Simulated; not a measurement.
Results of a calculation; reference values are marked as such.
Question: Valence configurations of Bh I (all share [Rn]). Code: a radial shooting solver on a logarithmic mesh with Libxc functionals. Model: scalar-relativistic Kohn-Sham, PBE, spin-polarised, spherical densities, point nucleus; open shells are filled with parallel spins first (spin-orbit coupling, left out, can overturn this in heavy ions). Order these by energy: 5f14 6d5 7s1.5 7p0.5; 5f14 6d5 7s2; 5f13 6d5 7s2 7p1; 5f14 6d4 7s2 7p1; 5f14 6d7; 5f14 6d3 7s2 7p2; 5f14 6d4 7s1 7p2; 5f13 6d6 7s2; 5f14 6d5 7s1 7p1; 5f14 6d5.5 7s1.5.

Answer: From the lowest, in eV above it: 5f14 6d5 7s2 0.000; 5f14 6d5.5 7s1.5 1.621; 5f14 6d5 7s1.5 7p0.5 2.171; 5f14 6d5 7s1 7p1 4.228; 5f14 6d4 7s2 7p1 4.563; 5f14 6d7 8.544; 5f14 6d4 7s1 7p2 9.588; 5f14 6d3 7s2 7p2 10.521; 5f13 6d6 7s2 34.962; 5f13 6d5 7s2 7p1 37.910. NIST lists [Rn] 5f14 6d5 7s2 as the ground configuration; this level of theory agrees among the configurations tried. The energies are those of spherical high-spin densities, not of single terms.

Time and hardware: 10 timed runs behind this needed 0.53 to 0.57 s of wall time each (median 0.55 s), on one thread (processor not recorded).
